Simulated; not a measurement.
Results of a calculation; reference values are marked as such.
Species: Br. Configuration: [Ar] 3d10 4s2 4p(up 3, down 2). Code: a radial shooting solver on a logarithmic mesh with Libxc functionals. Model: scalar-relativistic Kohn-Sham, PBE, spin-polarised, spherical densities, finite nucleus; Fermi nuclear charge, rms radius 4.1629 fm.

Unscreened Slater integrals over Kohn-Sham orbitals (hartree). They are taken over the spin-up orbitals.

F0(4p,4p): 0.43323
F2(4p,4p): 0.22237
F0(4p,4s): 0.47743
G1(4p,4s): 0.30953
F0(4p,3d): 0.57274
F2(4p,3d): 0.10992
G1(4p,3d): 0.036101
G3(4p,3d): 0.032894
F0(4s,4s): 0.53884
F0(4s,3d): 0.69124
G2(4s,3d): 0.057709
F0(3d,3d): 1.5549
F2(3d,3d): 0.74258
F4(3d,3d): 0.46679

Derived for the open shells (J is the average intra-shell exchange parameter used in DFT+U). 4p: J = F2/5 = 0.04447 hartree.

Run time: the calculation behind this took 0.13 s (wall time) on one thread (processor not recorded).
